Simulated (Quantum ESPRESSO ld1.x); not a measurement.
At-, 86 electrons, occupied as [Rn].

All-electron calculation, non-relativistic Kohn-Sham, LDA (Slater exchange, Perdew-Zunger correlation), spin-polarised, spherical densities, point nucleus, Latter tail correction; relativity is left out, which matters for an element this heavy. Program: ld1.x of Quantum ESPRESSO 7.5.

Energy parts (eV):
| part | energy |
|---|---|
| electron-nucleus | -1376245.50 |
| Hartree | 229514.39 |
| exchange-correlation | -10204.83 |

Orbitals (lengths in bohr, moments of r in powers of bohr; <r^-3> diverges for s and p1/2; r(max) is where P^2 peaks):
orbital  occ.  eigenvalue (eV)   r(max)      <r^2>       <r^4>  <r^-3>
1s          2         -85094.4  0.01182  0.0004237   4.521e-07       -
2s          2         -14465.3  0.06412   0.006549  0.00007176       -
2p          6         -13954.4  0.04965   0.004818  0.00004467   21940
3s          2         -3505.00   0.1743    0.04003    0.002377       -
3p          6         -3259.00   0.1636    0.03667    0.002080    4869
3d         10         -2798.18   0.1279    0.02799    0.001355   877.0
4s          2         -804.916   0.3847     0.1864     0.04960       -
4p          6         -695.220   0.3824     0.1890     0.05219    1199
4d         10         -491.594   0.3718     0.1930     0.05781   194.6
4f         14         -213.176   0.3229     0.1983     0.07305   46.47
5s          2         -142.134   0.8200     0.8663       1.068       -
5p          6         -103.320   0.8558     0.9804       1.403   246.2
5d         10         -38.4657   0.9599      1.404       3.154   29.52
6s          2          -9.1653    1.929      5.673       51.07       -
6p          6          -1.2655    2.268      11.39       311.4   21.24

The highest occupied level is 6p at -1.266 eV. The density falls to 0.001 e/bohr^3 at r = 5.22 bohr. Virial ratio -V/T = 2.00032. Summed over all electrons, <r^2> = 108.2 bohr^2, which gives a Langevin (diamagnetic) susceptibility term of -85.7 x 10^-6 cm^3/mol.

Run on one thread of a shared host, so times are rough (Intel(R) Xeon(R) Processor @ 2.60GHz): 0.72 s of CPU time, 0.75 s wall, 32 iterations on 2007 mesh points.
